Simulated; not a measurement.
`C1[CH2][GeH2][CH2]1` → `C=C[CH2][GeH3]`  (isomerisation)

Gas-phase electronic energies from the program, PBE0-D4/def2-TZVP geometries. CCSD(T)/CBS is the MP2 limit (def2-TZVPP, def2-QZVPP) plus CCSD(T) − MP2 in def2-TZVPP, frozen cores. DFT in def2-TZVPP. B3LYP here is the variant with VWN-RPA as its local correlation; programs differ in this. For Ge outer-core shells are correlated without core-valence functions, which leaves a few kJ/mol of doubt a bond. Scalar relativity is left out up to krypton. One conformer a species, not always the lowest.

`C1[CH2][GeH2][CH2]1`:

Z-matrix (Å, degrees):
```
C
Ge 1 2.464
C 1 1.547 2 53.3
C 1 1.547 2 53.3 3 152.5
H 1 1.094 2 104.2 3 -103.7
H 1 1.094 2 148.9 3 76.3
H 2 1.542 1 139.9 3 -76.3
H 2 1.541 1 110.8 3 103.8
H 3 1.092 1 111.9 2 110.7
H 3 1.089 1 116.3 2 -123.5
H 4 1.092 1 111.9 2 -110.7
H 4 1.089 1 116.3 2 123.5
```

`C=C[CH2][GeH3]`:

Cartesian coordinates in Å:
```
C -1.298 0.109 -1.606
C -0.543 0.702 -0.690
C -0.374 0.245 0.713
Ge 1.399 -0.573 0.987
H -1.888 -0.772 -1.371
H -1.354 0.483 -2.621
H 0.032 1.581 -0.976
H -1.130 -0.496 0.984
H -0.452 1.081 1.415
H 2.496 0.407 0.537
H 1.503 -1.861 0.154
H 1.609 -0.908 2.476
```

Problem. Is it downhill or uphill in electronic energy at CCSD(T)/CBS, and by how much? (An estimate is asked.)

Solution. The program gave: Uphill: ΔE = +2.9 kcal/mol.

Problem. What do these levels give: PBE-D4, r2SCAN-D4, B3LYP-D4, ωB97X-V, ωB97M-V, r2SCAN, PBE0, B3LYP, MP2/def2-TZVPP, SCS-MP2/def2-TZVPP, HF/def2-QZVPP, MP2/CBS(def2)? (Estimate.)

Solution. Computed: PBE-D4 3.5, r2SCAN-D4 2.5, B3LYP-D4 -0.8, ωB97X-V 4.2, ωB97M-V 3.1, r2SCAN 2.4, PBE0 4.7, B3LYP -1.3, MP2/def2-TZVPP 5.0, SCS-MP2/def2-TZVPP 3.0, HF/def2-QZVPP -4.0, MP2/CBS(def2) 5.3 kcal/mol.

Largest T1 diagnostic among the species: 0.011.

In def2-TZVPP, CCSD(T) changes the Hartree–Fock value by +6.4 kcal/mol (the triples alone add +0.2 kcal/mol) and MP2 changes it by +8.8 kcal/mol. From PBE to PBE0 (25 % exact exchange), in def2-TZVPP and without D4, ΔE moves by +1.5 kcal/mol.

Wall times of runs on species here (12 atoms): PBE-D4/def2-TZVPP single point (2 runs), 1.7 to 3.1 s each; B3LYP-D4/def2-TZVPP single point (2 runs), 3.2 to 6 s each; B97M-V/def2-TZVPP single point, 5 s; wB97M-V/def2-TZVPP single point (2 runs), 7 to 13 s each; MP2/def2-QZVPP single point (2 runs), 19 to 32 s each; CCSD(T)/def2-TZVPP single point (2 runs), 94 s to 3.6 min each. They ran on 4 threads of Arm Neoverse V1 or Intel Xeon Platinum 8488C. The hosts were shared, and the program was a development build.
